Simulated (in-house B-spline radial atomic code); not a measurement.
Inner levels of francium as electrons are removed. A shift is the extra binding of the orbital against the neutral atom ([Rn] 7s1). The density at the nucleus is averaged over the nuclear charge. Computed with an all-electron radial atomic-structure program (B-spline basis): Dirac-Hartree-Fock, jj configuration that fills j = l - 1/2 first, finite nuclei.

A number in brackets counts the electrons of a j subshell.

| ion | configuration | shift of 2p3/2 (eV) | shift of 1s1/2 (eV) | shift of 2s1/2 (eV) | radius of 2p3/2 (bohr) | radius of 1s1/2 (bohr) | radius of 2s1/2 (bohr) | Σ<r²> (bohr²) | change of density at nucleus (bohr⁻³) |
| --- | --- | --- | --- | --- | --- | --- | --- | --- | --- |
| Fr68+ | [Ar] 3d3/2(1) | 5352.45 | 5524.98 | 5355.19 | 0.058971 | 0.0148 | 0.060952 | 0.26473 | -16347.2 |
| Fr69+ | [Ne] 3s2 3p6 | 5574.01 | 5755.83 | 5574.18 | 0.058913 | 0.0148 | 0.060905 | 0.24226 | -14345.4 |
| Fr70+ | [Ne] 3s2 3p1/2(2) 3p3/2(3) | 5770.47 | 5986.02 | 5772.61 | 0.058907 | 0.014798 | 0.060859 | 0.213 | -12145.5 |
| Fr71+ | [Ne] 3s2 3p1/2(2) 3p3/2(2) | 5968.38 | 6218.21 | 5972.48 | 0.058853 | 0.014797 | 0.060812 | 0.18422 | -9919.19 |
| Fr72+ | [Ne] 3s2 3p1/2(2) 3p3/2(1) | 6167.72 | 6452.38 | 6173.79 | 0.058799 | 0.014795 | 0.060764 | 0.1559 | -7666.43 |
| Fr73+ | [Ne] 3s2 3p1/2(2) | 6368.49 | 6688.54 | 6376.54 | 0.058743 | 0.014794 | 0.060716 | 0.12804 | -5387.11 |
| Fr74+ | [Ne] 3s2 3p1/2(1) | 6591.98 | 6960.72 | 6597.41 | 0.058664 | 0.014791 | 0.060649 | 0.10494 | -9547.44 |
| Fr75+ | [Ne] 3s2 | 6817.17 | 7235.44 | 6819.92 | 0.058584 | 0.014788 | 0.060582 | 0.082232 | -13826.2 |
| Fr76+ | [Ne] 3s1 | ? | ? | ? | ? | ? | ? | ? | ? |
| Fr77+ | [He] 2s2 2p6 | ? | ? | ? | ? | ? | ? | ? | ? |
| Fr78+ | [He] 2s2 2p1/2(2) 2p3/2(3) | ? | ? | ? | ? | ? | ? | ? | ? |
| Fr79+ | [He] 2s2 2p1/2(2) 2p3/2(2) | 8052.01 | 8825.2 | 7964.7 | 0.05785 | 0.014773 | 0.060119 | 0.023383 | -134426 |

Problem. Fill in the row of Fr76+.

Solution. shift of 2p3/2 (eV): 7026.88; shift of 1s1/2 (eV): 7481.85; shift of 2s1/2 (eV): 7022.15; radius of 2p3/2 (bohr): 0.058521; radius of 1s1/2 (bohr): 0.014787; radius of 2s1/2 (bohr): 0.06058; Σ<r²> (bohr²): 0.056995; change of density at nucleus (bohr⁻³): -79172.6.

Problem. Fill in the row of Fr77+.

Solution. shift of 2p3/2 (eV): 7237.86; shift of 1s1/2 (eV): 7730.06; shift of 2s1/2 (eV): 7225.55; radius of 2p3/2 (bohr): 0.058458; radius of 1s1/2 (bohr): 0.014786; radius of 2s1/2 (bohr): 0.060545; Σ<r²> (bohr²): 0.032101; change of density at nucleus (bohr⁻³): -145604.

Problem. Fill in the row of Fr78+.

Solution. shift of 2p3/2 (eV): 7643.37; shift of 1s1/2 (eV): 8275.26; shift of 2s1/2 (eV): 7593.84; radius of 2p3/2 (bohr): 0.058152; radius of 1s1/2 (bohr): 0.01478; radius of 2s1/2 (bohr): 0.060332; Σ<r²> (bohr²): 0.027695; change of density at nucleus (bohr⁻³): -140048.

Cost: 13 timed runs behind this needed 0.14 to 1.9 s of wall time each (median 0.24 s), on one thread (processor not recorded).
